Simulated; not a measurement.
A structure relaxed at PBE0-D4/def2-TZVP, charge 0, multiplicity 1:

Cartesian coordinates in Å:
```
Cl -0.145 -0.514 2.674
Si 0.498 0.127 0.857
Cl 2.293 1.062 1.024
C 0.057 -0.773 -0.654
C -0.685 0.612 -0.428
H 0.744 -0.801 -1.494
H -0.575 -1.653 -0.601
H -1.753 0.544 -0.243
H -0.433 1.396 -1.135
```

(1) Give its formula and SMILES.

(2) Point group (tolerance 0.08 Å, 0.16 Å for H)?

(3) Summarise the bond lengths by kind.

Answers

(1) C2H4Cl2Si, `Cl[Si]1(Cl)CC1`.

(2) C2v.

(3) 2 × Cl–Si 2.031 Å; 2 × C–Si 1.813 Å; 1 × C–C 1.587 Å; 4 × C–H 1.086 Å.

Computed with an electronic-structure code.

Wall times of runs on this molecule (9 atoms): PBE0-D4/def2-TZVP relaxation, 29 s; PBE0-D4/def2-TZVP vibrational analysis, 2.7 min. They ran on 4 threads of Arm Neoverse V1. The hosts were shared, and the program was a development build.
